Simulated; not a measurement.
Program: an electronic-structure code.

input.yaml

```yaml
crystal:
  periodic: [false, false, false]
  atoms:
    - { symbol: Si, position_ang: [0.500472, -0.10289, -0.021321] }
    - { symbol: Si, position_ang: [0.482116, 0.06032, 2.341527] }
    - { symbol: H, position_ang: [-0.911941, 0.230174, 2.836614] }
    - { symbol: H, position_ang: [1.042588, -1.164647, 2.966448] }
    - { symbol: H, position_ang: [1.274324, 1.231982, 2.796952] }
    - { symbol: H, position_ang: [1.859526, -0.462177, -0.498629] }
    - { symbol: H, position_ang: [0.198066, 1.246972, -0.579698] }
    - { symbol: "N", position_ang: [-0.585025, -1.361349, -0.501398] }
    - { symbol: H, position_ang: [-1.529213, -1.374289, -0.16435] }
    - { symbol: H, position_ang: [-0.535044, -1.740725, -1.427752] }
    - { symbol: Br, position_ang: [-4.371254, -0.509299, 1.27342] }
    - { symbol: H, position_ang: [-3.742416, -0.183573, 2.491288] }
basis:
  gaussian: { orbitals: def2-SVP }
hamiltonian:
  xc: hf
neb:
  order_check: false
  images: 7
  f_tol: 0.03
  max_iterations: 3
  final_atoms:
    - { symbol: Si, position_ang: [-0.58437343, 0.10454253, -1.16550836] }
    - { symbol: Si, position_ang: [-0.06477832, -0.18446955, 3.78867798] }
    - { symbol: H, position_ang: [-0.56376362, -0.56115891, 5.13161499] }
    - { symbol: H, position_ang: [1.31455805, -0.69854903, 3.61126932] }
    - { symbol: H, position_ang: [-0.0693405, 1.28890833, 3.64588073] }
    - { symbol: H, position_ang: [0.40562489, 0.54349824, -0.17023035] }
    - { symbol: H, position_ang: [-0.16107681, 0.3695985, -2.5484715] }
    - { symbol: "N", position_ang: [-0.87781813, -1.5651198, -0.973703] }
    - { symbol: H, position_ang: [-1.0030523, -1.96546014, -0.06334985] }
    - { symbol: H, position_ang: [-1.37254968, -2.08787728, -1.67062666] }
    - { symbol: Br, position_ang: [-2.39806204, 1.41159632, -0.82616532] }
    - { symbol: H, position_ang: [-0.94316911, -0.7850102, 2.75371304] }
  initial_path:
    images:
      - { positions_ang: [[0.500472, -0.10289, -0.021321], [0.482116, 0.06032, 2.341527], [-0.911941, 0.230174, 2.836614], [1.042588, -1.164647, 2.966448], [1.274324, 1.231982, 2.796952], [1.859526, -0.462177, -0.498629], [0.198066, 1.246972, -0.579698], [-0.585025, -1.361349, -0.501398], [-1.529213, -1.374289, -0.16435], [-0.535044, -1.740725, -1.427752], [-4.371254, -0.509299, 1.27342], [-3.742416, -0.183573, 2.491288]] }
      - { positions_ang: [[0.3892578, -0.09583544, -0.01391841], [0.35897449, 0.04115297, 2.40033974], [-1.02665838, 0.10209462, 2.88633796], [1.00443844, -1.13199996, 3.00251974], [1.0587137, 1.2490718, 2.85907131], [1.75410909, -0.40151894, -0.48381018], [0.02365887, 1.22687775, -0.56493916], [-0.67047638, -1.39170675, -0.52391419], [-1.53109564, -1.53787716, -0.10272686], [-0.62368843, -1.74495177, -1.4744316], [-3.88585275, -0.33578028, 1.14555441], [-3.16918181, -0.10902782, 2.38301823]] }
      - { positions_ang: [[0.27804361, -0.08878089, -0.00651581], [0.23583297, 0.02198593, 2.45915249], [-1.14137576, -0.02598476, 2.93606192], [0.96628888, -1.09935293, 3.03859148], [0.8431034, 1.26616159, 2.92119062], [1.64869219, -0.34086088, -0.46899137], [-0.15074825, 1.20678349, -0.55018031], [-0.75592776, -1.42206451, -0.54643038], [-1.53297828, -1.70146532, -0.04110373], [-0.71233286, -1.74917854, -1.52111119], [-3.4004515, -0.16226155, 1.01768883], [-2.59594763, -0.03448264, 2.27474847]] }
      - { positions_ang: [[0.16682941, -0.08172633, 0.00088678], [0.11269146, 0.0028189, 2.51796523], [-1.25609314, -0.15406414, 2.98578588], [0.92813931, -1.06670589, 3.07466321], [0.6274931, 1.28325139, 2.98330993], [1.54327528, -0.28020282, -0.45417255], [-0.32515538, 1.18668924, -0.53542147], [-0.84137914, -1.45242226, -0.56894658], [-1.53486092, -1.86505348, 0.02051941], [-0.80097728, -1.75340531, -1.56779079], [-2.91505026, 0.01125717, 0.88982324], [-2.02271344, 0.04006253, 2.1664787]] }
      - { positions_ang: [[0.05561521, -0.07467178, 0.00828937], [-0.01045006, -0.01634813, 2.57677798], [-1.37081051, -0.28214353, 3.03550984], [0.88998975, -1.03405885, 3.11073495], [0.41188279, 1.30034119, 3.04542924], [1.43785837, -0.21954476, -0.43935373], [-0.49956251, 1.16659499, -0.52066262], [-0.92683052, -1.48278002, -0.59146277], [-1.53674356, -2.02864163, 0.08214254], [-0.88962171, -1.75763208, -1.61447039], [-2.42964901, 0.18477589, 0.76195766], [-1.44947926, 0.11460771, 2.05820894]] }
      - { positions_ang: [[-0.10438195, -0.0298682, -0.28516006], [-0.02403212, -0.05837849, 2.87975298], [-1.16904879, -0.35189737, 3.55953613], [0.99613183, -0.9501814, 3.23586854], [0.29157697, 1.29748297, 3.19554211], [1.1798, -0.02878401, -0.37207289], [-0.41494108, 0.96734586, -1.02761484], [-0.91457742, -1.50336496, -0.68702283], [-1.40332074, -2.01284626, 0.04576944], [-1.0103537, -1.84019338, -1.62850946], [-2.42175227, 0.491481, 0.36492691], [-1.32290172, -0.11029677, 2.23208496]] }
      - { positions_ang: [[-0.26437911, 0.01493538, -0.57860949], [-0.03761419, -0.10040884, 3.18272798], [-0.96728707, -0.42165122, 4.08356242], [1.1022739, -0.86630394, 3.36100213], [0.17127114, 1.29462476, 3.34565498], [0.92174163, 0.16197674, -0.30479204], [-0.33031966, 0.76809674, -1.53456706], [-0.90232432, -1.52394991, -0.78258289], [-1.26989793, -1.99705089, 0.00939634], [-1.1310857, -1.92275468, -1.64254853], [-2.41385553, 0.7981861, -0.03210383], [-1.19632418, -0.33520125, 2.40596099]] }
      - { positions_ang: [[-0.42437627, 0.05973895, -0.87205893], [-0.05119626, -0.14243919, 3.48570298], [-0.76552535, -0.49140507, 4.6075887], [1.20841598, -0.78242649, 3.48613573], [0.05096532, 1.29176654, 3.49576786], [0.66368326, 0.35273749, -0.2375112], [-0.24569823, 0.56884762, -2.04151928], [-0.89007123, -1.54453485, -0.87814294], [-1.13647511, -1.98125551, -0.02697675], [-1.25181769, -2.00531598, -1.6565876], [-2.40595878, 1.10489121, -0.42913458], [-1.06974665, -0.56010573, 2.57983701]] }
      - { positions_ang: [[-0.58437343, 0.10454253, -1.16550836], [-0.06477832, -0.18446955, 3.78867798], [-0.56376362, -0.56115891, 5.13161499], [1.31455805, -0.69854903, 3.61126932], [-0.0693405, 1.28890833, 3.64588073], [0.40562489, 0.54349824, -0.17023035], [-0.16107681, 0.3695985, -2.5484715], [-0.87781813, -1.5651198, -0.973703], [-1.0030523, -1.96546014, -0.06334985], [-1.37254968, -2.08787728, -1.67062666], [-2.39806204, 1.41159632, -0.82616532], [-0.94316911, -0.7850102, 2.75371304]] }
  n_images: 5
```

Run as:

```bash
$ dft run input.yaml --threads 2 --pin off --max-ram 3072MiB --backend cpu --events-out ev --progress --plain --runs-dir out
```

Problem. What does the program answer?

Solution. The program refused the input.

```
Error: YAML parse error: error: line 49 column 3: unknown field `n_images`, expected one of images, spring, climbing, order_check, relax_end_points, f_tol, exx_force_gate, max_iterations, max_displacement, density_extrapolation, optimiser, initial_path, freeze_fraction, magnetization_jump, magnetization_bend, levels_near_fermi, parallel_images, constraints, final_atoms
  --> <input>:49:3
   |
47 |       - { positions_ang: [[-0.42437627, 0.05973895, -0.87205893], […
48 |       - { positions_ang: [[-0.58437343, 0.10454253, -1.16550836], […
49 |   n_images: 5
   |   ^ unknown field `n_images`, expected one of images, spring, climbing, order_check, relax_end_points, f_tol, exx_force_gate, max_iterations, max_displacement, density_extrapolation, optimiser, initial_path, freeze_fraction, magnetization_jump, magnetization_bend, levels_near_fermi, parallel_images, constraints, final_atoms
```

The run behind this (12 atoms in its input) lasted 0.02 s of wall time on 2 threads of Arm Neoverse V1. The host was shared, and the program was a development build.
